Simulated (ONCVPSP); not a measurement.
# Pseudopotentials across the periodic table

Generated with ld1.x 7.5 (TM, RRKJ, ultrasoft, PAW), atompaw 4.2 or ONCVPSP 4.0.1. The cutoff is in Ry: for ld1.x and atompaw files where the sum of valence levels is converged to 10 mRy in a Bessel basis, for ONCV files where the hardest occupied wave has 1 mHa per electron of residual kinetic energy. The error is the largest all-electron minus pseudo excitation energy over each file’s own test configurations (ionisations up to +4, promotions, holes and added fractions of an electron), all of which were solved. The labels leave out finer settings (local radius, basis sizes, second energies), which also bear on the numbers. Spin-polarised tests are not counted. The rows are a selection from randomly drawn settings: files with unsolved tests, undetermined cutoffs or missed reference levels are left out.

A true bound ghost makes a file unfit for plane-wave use even where its test errors are small: the radial tests pick states by their node count and pass the ghost by.

| element | potential | cutoff (Ry) | largest error (meV) | bound ghosts |
| --- | --- | --- | --- | --- |
| O | ONCV, PBE, scalar-relativistic, rc 0.65/2.10/1.90 (spd), local s, core correction yes, reference 2s2 2p3, qcut 8.6/9.8/6, projectors 0/1/3 | 86 | +1178 | none |
| O | ONCV, LDA (Perdew-Wang 92), scalar-relativistic, rc 0.65/0.90/1.00 (spd), local smoothed, core correction no, reference 2s2 2p2, qcut 8.9/9.7/10.4, projectors 3/2/2 | 179 | +63 | s |
| Cd | ONCV, PBE, scalar-relativistic, rc 1.20/1.25/1.05 (spd), local smoothed, core correction yes, reference 4s2 4p6 4d10 5s1, qcut 8.4/13.1/9.1, projectors 2/2/2 | 101 | -16 | none |
| Ir | ONCV, LDA (Perdew-Zunger), scalar-relativistic, rc 1.75/1.40/1.75/0.95 (spdf), local smoothed, core correction no, reference 4f14 5s2 5p6 5d7 6s1.75, qcut 8.5/8.5/9.3/19.8, projectors 3/3/1/2 | 325 | -49 | s |
| Ir | ONCV, BLYP, scalar-relativistic, rc 2.60/2.20/2.00 (spd), local smoothed, core correction no, reference 5d7 6s2, qcut 2.7/4/9.1, projectors 2/2/2 | 39 | +86 | p |
| Pu | ONCV, PBE, scalar-relativistic, rc 2.85/2.25/2.85/1.75 (spdf), local smoothed, core correction yes, reference 5f6 6p6 7s1.75, qcut 1.9/7.7/3.7/9.1, projectors 1/3/2/1 | 70 | -32 | s |
| Es | ONCV, PBE, scalar-relativistic, rc 2.40/2.25/2.50/1.20 (spdf), local smoothed, core correction no, reference 5f11 6s2 6p6 7s2, qcut 3.8/5.1/6.5/12.1, projectors 2/1/2/1 | 129 | -182 | s, p |
| Md | ONCV, PBE, scalar-relativistic, rc 1.65/2.80/1.00/1.40 (spdf), local smoothed, core correction yes, reference 5d10 5f13 6s2 6p6 7s1.5 7p0.5, qcut 6.4/5.6/17.8/14.2, projectors 2/2/1/2 | 172 | -327 | s, p |

Q: Fill in the row for Os: ONCV, LDA (Perdew-Wang 92), scalar-relativistic, rc 1.80/2.00/1.75 (spd), local smoothed, core correction yes, reference 5s2 5p6 5d7 6s1, qcut 6.7/6.4/5, projectors 3/2/2.

A: cutoff 51 Ry, largest error -169 meV, bound ghosts: none.

Q: Fill in the row for Cd: ONCV, PBE, scalar-relativistic, rc 1.20/1.55/1.45 (spd), local smoothed, core correction yes, reference 4s2 4p6 4d10 5s2, qcut 9.8/11.3/11, projectors 2/2/2.

A: cutoff 77 Ry, largest error -81 meV, bound ghosts: none.

Timing: 10 timed runs behind this took 2 to 7.3 s of wall time each (median 5.7 s), on one thread (processor not recorded).
